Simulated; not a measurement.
Reactions of FGaH2S (`[F][GaH][SH]`).

Gas-phase electronic energies from the program, PBE0-D4/def2-TZVP geometries. CBS: MP2 limit from def2 TZ/QZ plus the TZ coupled-cluster correction, frozen cores. This one scheme is used for every species. Functionals use def2-TZVPP. B3LYP here is the variant with VWN-RPA as its local correlation; programs differ in this. def2 core potentials past Kr. For Br, Ga, Ge, I, In, Se outer-core shells are correlated without core-valence functions, which leaves a few kJ/mol of doubt a bond. Scalar relativity is left out up to krypton. One conformer a species, not always the lowest. Close contacts that the SMILES don't draw, and that count in the energies: Se···B 2.25 Å in `B[SiH](F)[SeH]`.

| reaction | CCSD(T)/CBS(def2) (eV) |
| --- | --- |
| `[F][GaH][SH]` + H₂ → `[F][GaH2]` + H₂S | ? |
| `[F][GaH][SH]` + `C#CCO` → `C#[C][GaH][SH]` + `OCF` | 0.72 |
| `[F][GaH][SH]` + `C[SeH]` → `C[Se][GaH][F]` + H₂S | -0.15 |
| `[F][GaH][SH]` + `[OH][GeH2][Br]` → `[F][GaH][Br]` + `[OH][GeH2][SH]` | 0.00 |
| `[F][GaH][SH]` + `C=C(Cl)I` → `[F][GaH][I]` + `C=C(S)Cl` | -0.45 |
| `[F][GaH][SH]` + `BNCOC` → `B[NH][GaH][F]` + `COCS` | ? |
| `[F][GaH][SH]` + `B[SiH](F)[SeH]` → `[F][Ga]([SH])[SeH]` + `B[SiH2]F` | -0.17 |
| `[F][GaH][SH]` + `F[CH2][InH][SiH3]` → `[SiH3][GaH][SH]` + `F[CH2][InH][F]` | ? |
| `[F][GaH][SH]` + `[CH3][Ge][OH]` → `[CH3][GaH][SH]` + `[OH][Ge][F]` | -0.56 |
| `[F][GaH][SH]` + `N[Si@H](F)[Si@@H](N)F` → `[NH2][Ga]([F])[SH]` + `N[SiH](F)[SiH2]F` | 0.35 |

Q: Fill in the missing values. (Estimate.)

A: the program gave: `[F][GaH][SH]` + H₂ → `[F][GaH2]` + H₂S: +0.82 eV; `[F][GaH][SH]` + `BNCOC` → `B[NH][GaH][F]` + `COCS`: +0.47 eV; `[F][GaH][SH]` + `F[CH2][InH][SiH3]` → `[SiH3][GaH][SH]` + `F[CH2][InH][F]`: +0.15 eV.

Largest T1 diagnostic: 0.015, for `[OH][Ge][F]`.

Wall-clock times of runs on species here (2 to 13 atoms): PBE0-D4/def2-TZVPP single point (30 runs), 0.05 to 4.5 s each on 2 to 4 threads, plus one NVIDIA H100 GPU for one of the runs; PBE0-D4/def2-TZVP vibrational analysis (23 runs), 0.15 s to 2.5 min each on 2 to 4 threads, plus one NVIDIA H100 GPU for one of the runs. They ran on various AMD EPYC, Arm Neoverse and Intel Xeon processors (where recorded). Some hosts and some GPUs were shared with other jobs. The program was a development build.
